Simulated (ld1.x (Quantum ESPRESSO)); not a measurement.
# plutonium: excitation energies, all-electron against PAW

* Element: Pu (Z = 94)
* Generator: ld1.x (Quantum ESPRESSO) 7.5
* Type: PAW
* Functional: PBE
* Relativity: scalar-relativistic
* Frozen core: [Xe] 4f14 5d10
* Valence charge: 16
* Reference configuration: 5f6 6s2 6p6 6d0 7s2 7p0
* Partial waves: 6s (bound): rcut 2.05, rcutus 2.60 bohr; 7s (bound): rcut 2.05, rcutus 2.60 bohr; 6p (bound): rcut 2.40, rcutus 3.15 bohr; 7p (bound, empty): rcut 2.40, rcutus 3.15 bohr; 6d (bound, empty): rcut 3.35, rcutus 3.65 bohr; 6d channel at 5 Ry: rcut 3.35, rcutus 3.65 bohr; 5f (bound): rcut 1.10, rcutus 1.45 bohr; 5f channel at 0.45 Ry: rcut 1.10, rcutus 1.45 bohr
* Local potential: all-electron potential smoothed inside 1.30 bohr (lloc = -1)
* Core correction: a·sin(br)/r model core inside 0.85 bohr
* Augmentation charge: BESSEL, radius 1.05 bohr

Energies are relative to the spin-unpolarised reference configuration 5f6 6s2 6p6 6d0 7s2 7p0; without spin polarisation the order of configurations can differ from experiment. Not all tests gave a result: 1 of 7 tests not solved or not reliable. Left out of the table: 5f4 6s2 6p6 6d0 7s0 7p0 (solver errors, printed error -987 eV).

Its overlap operator is not positive definite in a basis up to 400 Ry (lowest eigenvalue s -0.03, p -0.73), so the file is unfit for use: the generalised eigenproblem breaks down once the basis is large enough, and its test numbers describe a broken file.

| valence configuration | charge | ΔE all-electron (eV) | error AE − PS (meV) |
| --- | --- | --- | --- |
| 5f6 6s2 6p6 6d0 7s1 7p0 | +1 | 6.327 | -12 |
| 5f6 6s2 6p6 6d0 7s0 7p0 | +2 | 18.047 | -33 |
| 5f5 6s2 6p6 6d0 7s0 7p0 | +3 | 39.710 | -156 |
| 5f5 6s2 6p6 6d0 7s2 7p0 | +1 | 7.162 | -216 |
| 5f7 6s2 6p6 6d0 7s0 7p0 | +1 | 8.412 | -257 |
| 5f6 6s2 6p6 6d1 7s0 7p0 | +1 | 8.526 | -2.8 |

Levels in the configuration 5f5 6s2 6p6 6d0 7s2 7p0:

```tsv
level	all-electron (eV)	pseudo (eV)
5f	-12.739	-13.342
6s	-59.679	-60.004
6p	-32.226	-32.361
7s	-10.227	-10.189
```

The ghost test of this file was not conclusive.

Cost: the run behind this took 3.6 s of wall time on one thread (processor not recorded).
